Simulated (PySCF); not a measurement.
Ligand exchange on a metal centre used in film growth or etching (Ti CH3-Br). All species are isolated molecules in the gas phase. One relaxed conformer stands for each flexible species; it need not be the lowest.

The numbers are results of B3LYP-D3(BJ)/def2-TZVP // PBE-D3(BJ)/def2-SVP (PySCF), not measurements. B3LYP has the VWN-RPA correlation part, as in Gaussian. 

| species | HOMO (eV) | LUMO (eV) | charge on the central atom (meta-Löwdin) (e) | mean distance from the central atom to its bonded neighbours (Å) |
|---|---|---|---|---|
| 0 of 4 CH3 replaced by Br ([Ti(CH3)4]) | -7.28 | -1.65 | 1.30 | 2.070 |
| 1 of 4 CH3 replaced by Br ([Ti(CH3)3(Br)]) | -7.75 | -2.36 | 1.27 | 2.133 |
| 2 of 4 CH3 replaced by Br ([Ti(CH3)2(Br)2]) | -8.19 | -2.92 | 1.21 | 2.197 |
| 3 of 4 CH3 replaced by Br ([Ti(CH3)(Br)3]) | -8.31 | -3.45 | 1.15 | 2.262 |
| 4 of 4 CH3 replaced by Br | -8.50 | -3.99 | 1.08 | 2.328 |
